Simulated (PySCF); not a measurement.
PySCF 2.14 output of an unrestricted B3LYP calculation on a single atom or ion in cc-pVDZ-X2C (9s8p6d4f1g, 100 functions), with the spin-free X2C one-electron Hamiltonian (Gaussian nucleus):

```
SCF conv_tol = 1e-09
number electrons alpha = 51  beta = 49
    P. J. Stephens, F. J. Devlin, C. F. Chabalowski, and M. J. Frisch.,  J. Phys. Chem. 98, 11623 (1994)
cycle= 1 E= -34728.7614081449  delta_E= 0.00243  |g|= 0.423  |ddm|= 0.87
cycle= 2 E= -34728.6230263449  delta_E= 0.138  |g|= 1.05  |ddm|= 0.827
cycle= 3 E= -34728.7914794021  delta_E= -0.168  |g|= 0.0563  |ddm|= 0.387
cycle= 4 E= -34728.79374082  delta_E= -0.00226  |g|= 0.0252  |ddm|= 0.185
cycle= 5 E= -34728.7943014413  delta_E= -0.000561  |g|= 0.0851  |ddm|= 0.252
cycle= 6 E= -34728.7950101552  delta_E= -0.000709  |g|= 0.056  |ddm|= 0.0478
cycle= 7 E= -34728.795746659  delta_E= -0.000737  |g|= 0.0296  |ddm|= 0.232
cycle= 8 E= -34728.7957070248  delta_E= 3.96e-05  |g|= 0.0166  |ddm|= 0.198
cycle= 9 E= -34728.7959955922  delta_E= -0.000289  |g|= 0.0183  |ddm|= 0.0599
cycle= 10 E= -34728.7960748987  delta_E= -7.93e-05  |g|= 0.0226  |ddm|= 0.05
cycle= 11 E= -34728.7960255481  delta_E= 4.94e-05  |g|= 0.00848  |ddm|= 0.0683
cycle= 12 E= -34728.7962906338  delta_E= -0.000265  |g|= 0.00303  |ddm|= 0.0889
cycle= 13 E= -34728.796310083  delta_E= -1.94e-05  |g|= 0.0177  |ddm|= 0.07
cycle= 14 E= -34728.7962386063  delta_E= 7.15e-05  |g|= 0.0248  |ddm|= 0.0224
cycle= 15 E= -34728.7962357722  delta_E= 2.83e-06  |g|= 0.0129  |ddm|= 0.0832
cycle= 16 E= -34728.7962309848  delta_E= 4.79e-06  |g|= 0.0105  |ddm|= 0.0282
cycle= 17 E= -34728.7963918455  delta_E= -0.000161  |g|= 0.00297  |ddm|= 0.0562
cycle= 18 E= -34728.7964165285  delta_E= -2.47e-05  |g|= 0.000377  |ddm|= 0.0311
cycle= 19 E= -34728.7964174699  delta_E= -9.41e-07  |g|= 0.000178  |ddm|= 0.00504
cycle= 20 E= -34728.7964178451  delta_E= -3.75e-07  |g|= 5.93e-05  |ddm|= 0.0051
cycle= 21 E= -34728.7964177411  delta_E= 1.04e-07  |g|= 0.000294  |ddm|= 0.00232
cycle= 22 E= -34728.796417872  delta_E= -1.31e-07  |g|= 9.26e-05  |ddm|= 0.00279
cycle= 23 E= -34728.7964178776  delta_E= -5.65e-09  |g|= 1.08e-05  |ddm|= 0.000494
cycle= 24 E= -34728.796417878  delta_E= -3.78e-10  |g|= 3.24e-06  |ddm|= 9.41e-05
converged SCF energy = -34728.796417878  <S^2> = 2.1683646  2S+1 = 3.1102184
```

The run itself started from symmetry-adapted Hartree-Fock orbitals and held the occupation by maximum overlap, on a logarithmic radial grid, so the iterations belong to that start.

Problem. Which element, charge and spin multiplicity is this?

Solution. Fm (fermium, neutral), multiplicity 3; the state was [Rn] 5f13 7s1, high-spin 3F determinant (an excited configuration).

⟨L²⟩ = 13.60 against 12 for a pure F term, so this real determinant mixes terms. Spin-orbit coupling, absent here, splits the open shell strongly. ⟨S²⟩ = 2.17 against 2.00 shows spin contamination.
